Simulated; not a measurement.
Reaction (ligand exchange at the Si–O bond): `[SiH3][O][Cd][O][SiH3]` + `OC(O)=S` → `OC(=S)O[SiH3]` + `[OH][Cd][O][SiH3]`

Calculated with an electronic-structure code (gas phase, PBE0-D4/def2-TZVP geometries, no zero-point term in ΔE). CBS: MP2 limit from def2 TZ/QZ plus the TZ coupled-cluster correction, frozen cores. DFT in def2-TZVPP. B3LYP here is the variant with VWN-RPA as its local correlation; programs differ in this. def2 core potentials past Kr. For Cd outer-core shells are correlated without core-valence functions, which leaves a few kJ/mol of doubt a bond. Each species was taken in one conformer, which may not be the lowest.

`[SiH3][O][Cd][O][SiH3]`:

```xyz
11

Si   -1.959   -1.609   -1.880
O    -0.668   -0.622   -1.966
Cd    0.540    0.160   -0.656
O     1.867    0.978    0.509
Si    1.842    1.574    2.022
H    -3.050   -1.026   -1.044
H    -1.609   -2.931   -1.279
H    -2.484   -1.836   -3.253
H     1.417    0.546    3.018
H     0.897    2.723    2.152
H     3.208    2.041    2.379
```

`OC(O)=S`:

```xyz
6

O    -0.156   -0.442   -0.928
C    -0.133    0.144    0.272
O     1.106    0.257    0.713
S    -1.447    0.652    1.083
H    -1.082   -0.495   -1.197
H     1.713   -0.115    0.058
```

`OC(=S)O[SiH3]`:

Z-matrix (Å, degrees):
```
Si
O 1 1.701
H 1 1.480 2 101.0
H 1 1.477 2 110.3 3 -117.3
H 1 1.477 2 110.3 3 117.3
C 2 1.308 1 120.0 3 -180.0
S 6 1.644 2 125.0 1 0.0
O 6 1.322 2 110.2 1 -180.0
H 8 0.966 6 106.9 2 180.0
```

`[OH][Cd][O][SiH3]`:

```xyz
8

O     3.147    1.437   -0.040
Cd    1.277    0.901   -0.210
O    -0.589    0.447   -0.561
Si   -1.569   -0.770   -0.123
H     3.430    1.494    0.876
H    -1.081   -2.092   -0.621
H    -1.689   -0.886    1.362
H    -2.927   -0.531   -0.683
```

```
             level  ΔE (kJ/mol)  difference from CCSD(T)/CBS
            PBE-D4          4.0                         -4.7
           PBE0-D4          9.3                          0.6
          B3LYP-D4         10.0                          1.3
           ωB97X-V         12.0                          3.3
           ωB97M-V         10.8                          2.1
               PBE          6.3                         -2.4
            r2SCAN         10.3                          1.6
     HF/def2-TZVPP         27.9                         19.2
    MP2/def2-TZVPP         11.0                          2.3
SCS-MP2/def2-TZVPP         14.3                          5.6
   CCSD/def2-TZVPP         15.6                          6.9
CCSD(T)/def2-TZVPP         12.9                          4.2
     HF/def2-QZVPP         27.5                         18.8
SCS-MP2/def2-QZVPP         12.0                          3.3
      HF/CBS(def2)         27.5                         18.8
     MP2/CBS(def2)          6.7                         -2.0
       CCSD(T)/CBS          8.7                            0
```

Largest T1 diagnostic among the species: 0.016.

From PBE to PBE0 (25 % exact exchange), in def2-TZVPP and without D4, ΔE moves by +4.9 kJ/mol. The D4 term adds −3.8 kJ/mol with B3LYP and −1.9 kJ/mol with PBE0; it sums over pairs of atoms, weighted by their polarisabilities, and B3LYP, whose exchange is more repulsive, gets the larger term.

CCSD(T)/CBS has its own doubt, a few kJ/mol and more with outer-core shells, so smaller differences from it don't rank the levels.

Wall-clock times of runs on species here (6 to 11 atoms): PBE-D4/def2-TZVPP single point (4 runs), 1.1 to 2.9 s each on 2 to 4 threads, plus one NVIDIA H100 GPU for one of the runs; B97M-V/def2-TZVPP single point (3 runs), 2.6 to 8.5 s each on 2 to 4 threads, plus one NVIDIA H100 GPU for one of the runs; wB97X-V/def2-TZVPP single point (4 runs), 2.9 to 8 s each on 2 to 4 threads, plus one NVIDIA H100 GPU for one of the runs; wB97M-V/def2-TZVPP single point (4 runs), 3.6 to 12 s each on 2 to 4 threads, plus one NVIDIA H100 GPU for one of the runs; PBE0-D4/def2-TZVP relaxation (4 runs), 9 to 83 s each on 2 to 4 threads, plus one NVIDIA H100 GPU for one of the runs; PBE0-D4/def2-TZVP vibrational analysis (3 runs), 34 s to 2 min each on 2 to 4 threads, plus one NVIDIA H100 GPU for one of the runs. They ran on various AMD EPYC, Arm Neoverse and Intel Xeon processors. The hosts and some GPUs were shared with other jobs. The program was a development build.
